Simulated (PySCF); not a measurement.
Compound: C₃H₉BSi.
Bonds: B1–C2, C2–C3, C3–Si4, Si4–C5, C2–C5. Hydrogens: H6, H7 on B1; H8 on C2; H9, H10 on C3; H11, H12 on Si4; H13, H14 on C5.

Theory: core-valence-separated Tamm–Dancoff BHandHLYP/aug-pcX-1 (pcseg-1 on H, def2-SVPD on Si) in PySCF, non-relativistic, gas phase, PBE0-D3(BJ)/def2-SVP geometry.

Computed boron K-edge spectrum, Gaussian lines of 0.3 eV full width, highest printed point 100; it ends one width below the last computed root. No shift to experiment was applied.

```json
{"photon energy (eV)": "186.5", "absorption": "3"}
{"photon energy (eV)": "186.6", "absorption": "16"}
{"photon energy (eV)": "186.7", "absorption": "55"}
{"photon energy (eV)": "186.8", "absorption": "100"}
{"photon energy (eV)": "186.9", "absorption": "98"}
{"photon energy (eV)": "187.0", "absorption": "52"}
{"photon energy (eV)": "187.1", "absorption": "15"}
{"photon energy (eV)": "187.2", "absorption": "2"}
{"photon energy (eV)": "187.3", "absorption": "0"}
{"photon energy (eV)": "187.4", "absorption": "0"}
{"photon energy (eV)": "187.5", "absorption": "0"}
{"photon energy (eV)": "187.6", "absorption": "0"}
{"photon energy (eV)": "187.7", "absorption": "0"}
{"photon energy (eV)": "187.8", "absorption": "0"}
{"photon energy (eV)": "187.9", "absorption": "0"}
{"photon energy (eV)": "188.0", "absorption": "0"}
{"photon energy (eV)": "188.1", "absorption": "0"}
{"photon energy (eV)": "188.2", "absorption": "0"}
{"photon energy (eV)": "188.3", "absorption": "0"}
{"photon energy (eV)": "188.4", "absorption": "0"}
{"photon energy (eV)": "188.5", "absorption": "0"}
{"photon energy (eV)": "188.6", "absorption": "0"}
{"photon energy (eV)": "188.7", "absorption": "0"}
{"photon energy (eV)": "188.8", "absorption": "0"}
{"photon energy (eV)": "188.9", "absorption": "0"}
{"photon energy (eV)": "189.0", "absorption": "0"}
{"photon energy (eV)": "189.1", "absorption": "0"}
{"photon energy (eV)": "189.2", "absorption": "0"}
{"photon energy (eV)": "189.3", "absorption": "0"}
{"photon energy (eV)": "189.4", "absorption": "0"}
{"photon energy (eV)": "189.5", "absorption": "0"}
{"photon energy (eV)": "189.6", "absorption": "0"}
{"photon energy (eV)": "189.7", "absorption": "0"}
{"photon energy (eV)": "189.8", "absorption": "0"}
{"photon energy (eV)": "189.9", "absorption": "0"}
{"photon energy (eV)": "190.0", "absorption": "0"}
{"photon energy (eV)": "190.1", "absorption": "0"}
{"photon energy (eV)": "190.2", "absorption": "2"}
{"photon energy (eV)": "190.3", "absorption": "8"}
{"photon energy (eV)": "190.4", "absorption": "15"}
{"photon energy (eV)": "190.5", "absorption": "20"}
{"photon energy (eV)": "190.6", "absorption": "18"}
{"photon energy (eV)": "190.7", "absorption": "13"}
{"photon energy (eV)": "190.8", "absorption": "12"}
{"photon energy (eV)": "190.9", "absorption": "14"}
{"photon energy (eV)": "191.0", "absorption": "14"}
{"photon energy (eV)": "191.1", "absorption": "11"}
{"photon energy (eV)": "191.2", "absorption": "8"}
{"photon energy (eV)": "191.3", "absorption": "5"}
{"photon energy (eV)": "191.4", "absorption": "2"}
{"photon energy (eV)": "191.5", "absorption": "1"}
{"photon energy (eV)": "191.6", "absorption": "2"}
```

Question: Assign the maxima to core holes.

Answer: 3 maxima:
- 186.8 eV: B1 (three-coordinate boron), 186.85 eV, f = 0.086, 100 % of the height at the exact maximum
- 190.5 eV: B1 (three-coordinate boron), 190.58 eV, f = 0.011, 63 % of the height at the exact maximum; B1 (three-coordinate boron), 190.42 eV, f = 0.008, 37 % of the height at the exact maximum
- 190.9 eV: B1 (three-coordinate boron), 190.90 eV, f = 0.009, 72 % of the height at the exact maximum; B1 (three-coordinate boron), 191.10 eV, f = 0.006, 25 % of the height at the exact maximum

Roots within 0.03 eV on the same or equivalent atoms count as one line; shares under 12 % aren't listed.

Vibrational structure and lifetime widths aren't in the curve. The ionisation threshold wasn't computed; near and above it a finite basis only mimics Rydberg series and continuum.

The run took 11 s wall on Arm Neoverse V2, one thread, no GPU, shared host, and the process peaked at 0.84 GiB of memory.

One conformer stands for the species.
